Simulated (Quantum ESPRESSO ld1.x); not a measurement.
Input file for ld1.x (Quantum ESPRESSO 7.5):

```
 &input
    atom='At',
    iswitch=1,
    rel=2,
    dft='PBE',
    config='[Hg] 6p5',
    rel_dist='average',
    verbosity='high',
    lsmall=.true.,
    prefix='ld1',
    max_out_wfc=37,
    file_charge='ld1.rho',
 /
```

Command: `OMP_NUM_THREADS=1 ld1.x < ld1.in > ld1.out`

Output (excerpt):

```
     Program LD1 v.7.5 starts

     --------------------------- All-electron run ----------------------------

     dirac relativistic calculation

     atomic number is 85.00
     dft =PBE   lsd =0 sic =0 latt =0  beta=0.20 tr2=1.0E-14
     Exchange-correlation= PBE
                           (   1   4   3   4   0   0   0)
     mesh =2131 r(mesh) =  99.22091 a.u. xmin = -8.00 dx = 0.00800
     1 Ry =  13.60569312 eV, c = 137.03599908

     n l j   nl                  e(Ry)          e(Ha)          e(eV)
     Spin orbit split results
     1 0 0.5 1S 1( 2.00)   -7038.102710800   -3519.051355400 -95758.2656513
     2 0 0.5 2S 1( 2.00)   -1274.662565979    -637.331282989 -17342.6677081
     2 1 0.5 2P 1( 2.00)   -1225.533644519    -612.766822259 -16674.2346792
     2 1 1.5 2P 1( 4.00)   -1034.380766573    -517.190383286 -14073.4672823
     3 0 0.5 3S 1( 2.00)    -310.935038003    -155.467519001  -4230.4867083
     3 1 0.5 3P 1( 2.00)    -288.743679835    -144.371839918  -3928.5578990
     3 1 1.5 3P 1( 4.00)    -245.649956834    -122.824978417  -3342.2379284
     4 0 0.5 4S 1( 2.00)     -73.216636615     -36.608318308   -996.1630893
     4 1 0.5 4P 1( 2.00)     -63.489293419     -31.744646710   -863.8158429
     4 1 1.5 4P 1( 4.00)     -52.727931337     -26.363965669   -717.4000528
     3 2 1.5 3D 1( 4.00)    -209.644116353    -104.822058177  -2852.3535121
     3 2 2.5 3D 1( 6.00)    -200.586129345    -100.293064672  -2729.1133206
     5 0 0.5 5S 1( 2.00)     -13.649928378      -6.824964189   -185.7167367
     5 1 0.5 5P 1( 2.00)     -10.179295239      -5.089647620   -138.4963672
     5 1 1.5 5P 1( 4.00)      -7.988516957      -3.994258479   -108.6893102
     4 2 1.5 4D 1( 4.00)     -36.997447113     -18.498723556   -503.3759117
     4 2 2.5 4D 1( 6.00)     -34.991556845     -17.495778422   -476.0843843
     6 0 0.5 6S 1( 2.00)      -1.413876243      -0.706938121    -19.2367663
     5 2 1.5 5D 1( 4.00)      -3.064888998      -1.532444499    -41.6999392
     5 2 2.5 5D 1( 6.00)      -2.777388778      -1.388694389    -37.7882994
     4 3 2.5 4F 1( 6.00)     -14.495448483      -7.247724241   -197.2206237
     4 3 3.5 4F 1( 8.00)     -14.018213504      -7.009106752   -190.7275111
     6 1 0.5 6P 1( 1.67)      -0.650661279      -0.325330639     -8.8526977
     6 1 1.5 6P 1( 3.33)      -0.432939016      -0.216469508     -5.8904354
     Averaged results
     1 0     1S 1( 2.00)   -7038.102710800   -3519.051355400 -95758.2656513
     2 0     2S 1( 2.00)   -1274.662565979    -637.331282989 -17342.6677081
     2 1     2P 1( 6.00)   -1098.098392555    -549.049196277 -14940.3897480
     3 0     3S 1( 2.00)    -310.935038003    -155.467519001  -4230.4867083
     3 1     3P 1( 6.00)    -260.014531168    -130.007265584  -3537.6779186
     4 0     4S 1( 2.00)     -73.216636615     -36.608318308   -996.1630893
     4 1     4P 1( 6.00)     -56.315052031     -28.157526016   -766.2053161
     3 2     3D 1(10.00)    -204.209324148    -102.104662074  -2778.4093972
     5 0     5S 1( 2.00)     -13.649928378      -6.824964189   -185.7167367
     5 1     5P 1( 6.00)      -8.718776385      -4.359388192   -118.6249959
     4 2     4D 1(10.00)     -35.793912952     -17.896956476   -487.0009953
     6 0     6S 1( 2.00)      -1.413876243      -0.706938121    -19.2367663
     5 2     5D 1(10.00)      -2.892388866      -1.446194433    -39.3529553
     4 3     4F 1(14.00)     -14.222742781      -7.111371390   -193.5102736
     6 1     6P 1( 5.00)      -0.505513103      -0.252756552     -6.8778562

     final scf error:  4.5E-15 reached in  29 iterations

     Etot =  -45855.282744 Ry,  -22927.641372 Ha, -623892.905079 eV

     Ekin =   54163.761651 Ry,   27081.880826 Ha,  736935.519412 eV
     Encl = -116706.317030 Ry,  -58353.158515 Ha,-1587870.335022 eV
     Eh   =   17518.693685 Ry,    8759.346842 Ha,  238353.970190 eV
     Exc  =    -831.421050 Ry,    -415.710525 Ha,  -11312.059659 eV
```

Run on one thread of a shared host, so times are rough (Intel(R) Xeon(R) Processor @ 2.60GHz): 0.68 s of CPU time, 2.2 s wall, 29 iterations on 2131 mesh points.
